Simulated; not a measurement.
Reaction (hydrogenolysis of a C–F bond): `FC1=CC(F)C1(F)F` + H₂ → `FC1=CCC1(F)F` + H–F

Computed with an electronic-structure code on PBE0-D4/def2-TZVP structures; ΔE is electronic, products minus reactants. CCSD(T)/CBS is the MP2 limit (def2-TZVPP, def2-QZVPP) plus CCSD(T) − MP2 in def2-TZVPP, frozen cores. This one scheme is used for every species. DFT in def2-TZVPP.

(1) Is it downhill or uphill in electronic energy at CCSD(T)/CBS, and by how much? (Estimate.)

(2) What do these levels give: LDA (SPW92), PBE-D4, r2SCAN, SCS-MP2/def2-TZVPP, HF/def2-QZVPP, CCSD/CBS(def2)? (Best estimate.)

(3) What do rigid-rotor, harmonic-oscillator terms from PBE0-D4/def2-TZVP frequencies (298.15 K, 1 bar) make of the CCSD(T)/CBS value? (An estimate is asked.)

Largest T1 diagnostic among the species: 0.012.

Answers

(1) The calculation gave: Downhill: ΔE = -103.8 kJ/mol.

(2) The calculation gave: LDA (SPW92) -84.3, PBE-D4 -86.8, r2SCAN -85.5, SCS-MP2/def2-TZVPP -101.7, HF/def2-QZVPP -99.5, CCSD/CBS(def2) -106.7 kJ/mol.

(3) Computed: ΔZPE = +18.4 kJ/mol, ΔH = -87.4 kJ/mol, ΔS = 24 J/(mol·K), ΔG = -94.7 kJ/mol.

Leaving LDA and LC-ωPBE aside and taking each functional with its dispersion term where it has one, the values, not all of them listed here, spread over 19.5 kJ/mol, from PBE-QIDH to BLYP-D4. LDA lies +4.0 kJ/mol from PBE without D4. From r2SCAN to r2SCAN0 (25 % exact exchange), in def2-TZVPP and without D4, ΔE moves by −8.2 kJ/mol. At CCSD(T), def2-SVP lies +13.8 kJ/mol from the extrapolated value and def2-TZVPP +3.7 kJ/mol.

Wall times of runs on species here (2 to 10 atoms): CCSD(T)/def2-QZVPP single point (2 runs), 0.15 to 0.75 s each on 2 threads; PBE0-D4/def2-TZVPP single point (4 runs), 0.05 to 3.8 s each on 2 to 4 threads; PBE0-D4/def2-TZVP relaxation (4 runs), 0.15 to 30 s each on 2 to 4 threads; CCSD(T)/def2-TZVPP single point (4 runs), 0.1 s to 9.8 min each on 2 to 4 threads. They ran on Arm Neoverse V1 or Arm Neoverse V2 (where recorded). Some hosts were shared, and the program was a development build.
